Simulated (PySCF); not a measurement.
This PySCF input asks for the NMR shieldings of `C[C@@H](C[AsH2])C1CC1`, C6H13As; the geometry comes from PBE0-D3(BJ)/def2-SVP.

```python
import basis_set_exchange as bse
import numpy as np
from pyscf import gto, dft
from pyscf.prop import nmr

atoms = """
C     0.209036   -1.617926   -0.939826
C     0.187019   -0.360070   -0.077774
C     1.307997    0.617763   -0.431411
As    3.129512   -0.118432   -0.145411
C    -1.154715    0.334903   -0.177372
C    -1.653787    1.193357    0.944329
C    -2.310915   -0.127158    0.656727
H     0.067840   -1.361633   -2.002842
H    -0.601582   -2.303730   -0.651380
H     1.162563   -2.161477   -0.853566
H     0.317175   -0.662754    0.979072
H     1.194634    1.547547    0.143630
H     1.247317    0.884709   -1.500456
H     3.058034   -0.066451    1.380530
H     3.832655    1.234665   -0.213678
H    -1.397720    0.675722   -1.191695
H    -1.031658    1.267584    1.841708
H    -2.197346    2.109813    0.700754
H    -2.131406   -0.947690    1.358276
H    -3.311095   -0.127427    0.216073
"""
names = dict.fromkeys(["C", "As", "H"], "pcSseg-1")
basis = {el: gto.basis.parse(bse.get_basis(n, elements=[el], fmt="nwchem")) for el, n in names.items()}
mol = gto.M(atom=atoms, basis=basis, charge=0, verbose=0)
mf = dft.RKS(mol, xc="HYB_GGA_XC_WP04")
mf.grids.level = 2
mf.grids.alignment = dft.numint.BLKSIZE   # the property module wants whole blocks of grid points
mf.conv_tol = 1e-9
mf.kernel()

calc = nmr.RKS(mf)   # GIAO
C = mf.mo_coeff
Co = C[:, mf.mo_occ > 0]
resp = mf.gen_response(singlet=True, hermi=2)
def vind(x):   # induced exchange potential for any number of trial vectors
    d = np.einsum("pi,xij,qj->xpq", C, 2 * x.reshape(-1, C.shape[1], Co.shape[1]), Co, optimize=True)
    return np.einsum("xpq,pi,qj->xij", resp(d - d.transpose(0, 2, 1)), C, Co, optimize=True).ravel()
mo1, _ = nmr.rhf.solve_mo1(calc, with_cphf=vind)
sigma = calc.kernel(mo1)
for i, s in enumerate(sigma):   # ppm
    w = np.linalg.eigvalsh((s + s.T) / 2)
    print("%2d %-2s iso %8.1f  s11 %8.1f  s22 %8.1f  s33 %8.1f" % (i, mol.atom_pure_symbol(i), w.mean(), *w))
```

Task: What does it print?

Result: 
```
 0 C  iso    150.2  s11    139.3  s22    141.8  s33    169.6
 1 C  iso    128.5  s11    112.1  s22    126.7  s33    146.6
 2 C  iso    144.9  s11    124.4  s22    142.5  s33    167.8
 3 As iso   1530.9  s11   1383.2  s22   1499.8  s33   1709.7
 4 C  iso    149.3  s11    115.1  s22    134.1  s33    198.7
 5 C  iso    164.8  s11    133.9  s22    159.4  s33    201.1
 6 C  iso    164.3  s11    134.0  s22    159.1  s33    199.7
 7 H  iso     30.8  s11     28.0  s22     28.4  s33     36.1
 8 H  iso     30.4  s11     25.6  s22     29.4  s33     36.1
 9 H  iso     30.1  s11     24.2  s22     30.9  s33     35.3
10 H  iso     31.4  s11     27.4  s22     33.0  s33     33.9
11 H  iso     29.3  s11     22.2  s22     31.3  s33     34.3
12 H  iso     30.7  s11     25.9  s22     31.0  s33     35.2
13 H  iso     29.2  s11     22.3  s22     26.4  s33     39.0
14 H  iso     28.9  s11     22.2  s22     24.8  s33     39.6
15 H  iso     31.2  s11     25.4  s22     30.0  s33     38.3
16 H  iso     31.5  s11     26.4  s22     29.7  s33     38.3
17 H  iso     31.1  s11     25.9  s22     26.9  s33     40.5
18 H  iso     31.5  s11     26.3  s22     29.6  s33     38.5
19 H  iso     31.1  s11     25.8  s22     26.9  s33     40.6
```

These numbers come from an equivalent density-fitted implementation of the same equations, which agrees with the script to about 0.01 ppm for H and up to a few tenths of a ppm for heavy atoms, so last digits may differ.

Task: Turn these shieldings into chemical shifts. References, each an isolated molecule treated in the same way: ¹³C (σ = 172.44 ppm), ¹H (σ = 31.56 ppm) vs TMS; ⁷⁵As (σ = 1754.71 ppm) vs AsH3.

Result: Averaging equivalent atoms: C 1: 44.0; C 2: 27.5; C 4: 23.1; C 0: 22.2; C 6: 8.2; C 5: 7.6; As 3: 224; H 13/14: 2.52; H 11: 2.30; H 7/8/9: 1.13; H 12: 0.82; H 19: 0.46; H 17: 0.43; H 15: 0.32; H 10: 0.14; H 18: 0.11; H 16: 0.11 ppm. 

Relativistic effects, spin–orbit coupling among them, are left out; they matter for As and for the light atoms bonded to it.

Size and cost of the density-fitted run: 208 basis functions, 37 s wall time on 1 thread of an Arm Neoverse V2, shared host; peak memory 1.1 GiB.
